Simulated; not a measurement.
Species: Ac1.5+. Configuration: [Rn] 7s(up 0.75, down 0.75) (fractional occupations, a model configuration). All-electron calculation, scalar-relativistic Kohn-Sham, BLYP, spin-polarised, spherical densities, finite nucleus; Fermi nuclear charge, rms radius 5.6697 fm. Program: a radial shooting solver on a logarithmic mesh with Libxc functionals.

Radial electron density D(r) = 4 pi r^2 rho(r):

r (bohr)   D(r) (e/bohr)
0.0007769          13.14
0.0009044          16.20
0.001061           20.11
0.001246           24.83
0.001462           30.48
0.001702           36.79
0.001997           44.49
0.002343           53.30
0.00275            63.17
0.003201           73.35
0.003757           84.62
0.004409           95.96
0.005173           106.7
0.006023           115.6
0.007068           122.6
0.008294           126.6
0.009733           127.0
0.01133            124.3
0.0133             119.4
0.0156             114.3
0.01831            112.1
0.02149            115.6
0.02502            125.4
0.02936            141.5
0.03445            158.9
0.04043            171.1
0.04707            172.3
0.05523            162.0
0.06482            146.4
0.07606            136.8
0.08855            140.8
0.1039             155.4
0.1219             165.3
0.1431             155.9
0.1666             130.4
0.1955             104.9
0.2294             99.27
0.2692             110.5
0.3134             116.7
0.3678             103.3
0.4316             75.26
0.5065             50.77
0.5944             39.09
0.692              35.29
0.812              30.67
0.9529             23.19
1.118              15.91
1.302              11.39
1.528              8.715
1.793              6.657
2.104              4.576
2.449              2.853
2.874              1.640
3.373             0.9858
3.958             0.6198
4.608             0.3703
5.408             0.1760
6.346            0.06261
7.447            0.01572
8.669           0.002934
10.17          0.0003244

D(r) has 4 maxima, at r = 0.00913, 0.0445, 0.124, 0.308 bohr, and minima at 0.0182, 0.0785, 0.220 bohr, inside which lie 1.85, 10.89, 30.14 electrons.

Time and hardware: the run behind this took 0.39 s (wall time) on one thread (processor not recorded).
